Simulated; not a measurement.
All-electron atom: the rutherfordium ion Rf13+ in [Rn] 5f5. Method: scalar-relativistic Kohn-Sham, exchange-only LDA, spin-unpolarised, spherical densities, finite nucleus; Fermi nuclear charge, rms radius 5.95 fm (estimated from 0.836 A^(1/3) + 0.57 fm); computed with a radial shooting solver on a logarithmic mesh with Libxc functionals.

Radial electron density D(r) = 4 pi r^2 rho(r):

```
   r/bohr * D(r) (the largest magnitude, 212, reaches the edge; | marks zero)
0.0008493 |        *
 0.000973 |          *
 0.001124 |            *
 0.001298 |              *
 0.001499 |                *
 0.001717 |                   *
 0.001983 |                     *
  0.00229 |                        *
 0.002624 |                           *
  0.00303 |                              *
   0.0035 |                                 *
 0.004009 |                                   *
  0.00463 |                                      *
 0.005348 |                                       *
 0.006176 |                                        *
 0.007075 |                                        *
 0.008171 |                                       *
 0.009437 |                                     *
  0.01081 |                                    *
  0.01249 |                                  *
  0.01442 |                                  *
  0.01652 |                                   *
  0.01908 |                                      *
  0.02204 |                                          *
  0.02545 |                                               *
  0.02916 |                                                    *
  0.03367 |                                                      *
  0.03889 |                                                     *
  0.04455 |                                                  *
  0.05145 |                                              *
  0.05942 |                                           *
  0.06808 |                                            *
  0.07862 |                                                *
   0.0908 |                                                    *
   0.1049 |                                                     *
   0.1201 |                                                 *
   0.1387 |                                         *
   0.1602 |                                   *
   0.1836 |                                   *
    0.212 |                                      *
   0.2448 |                                        *
   0.2805 |                                    *
    0.324 |                            *
   0.3741 |                   *
   0.4321 |               *
    0.495 |              *
   0.5717 |             *
   0.6603 |           *
   0.7564 |        *
   0.8736 |      *
    1.009 |    *
    1.156 |   *
    1.335 | *
    1.542 |*
     1.78 *
     2.04 *
    2.356 *
    2.721 *
    3.117 *
```

D(r) has 4 maxima, at r = 0.00653, 0.0350, 0.0999, 0.239 bohr, and minima at 0.0141, 0.0623, 0.172 bohr, inside which lie 1.80, 10.68, 30.07 electrons.

The run behind this needed 0.22 s (wall time) on one thread (processor not recorded).
